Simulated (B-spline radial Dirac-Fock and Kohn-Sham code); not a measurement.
# Characteristic X-ray lines: Cm⁸³⁺

System: curium as Cm⁸³⁺, configuration [Ne] 3s2 3p1.

The run's input, task.json:

```json
{"items": [{
  "Z": 96,
  "q": 83,
  "cfg": [[1, 0, 2], [2, 0, 2], [2, 1, 6], [3, 0, 2], [3, 1, 1]],
  "A": 247,
  "rrms": 5.8153,
  "do": ["binding"]
}]}
```

Command: `python xray_run.py task.json out`

Method: Dirac-Fock ΔSCF + Breit + QED. Computed with a radial finite-basis atomic code. A line energy is the difference of two single-hole energies; the list is a selection of electric-dipole transitions between resolved j subshells. Electron correlation is not included.

```tsv
line	energy (keV)	wavelength (Å)
K-L3	109.762	0.11296
K-L2	104.953	0.11813
L2-M1	18.635	0.66532
L3-M1	13.826	0.89674
```
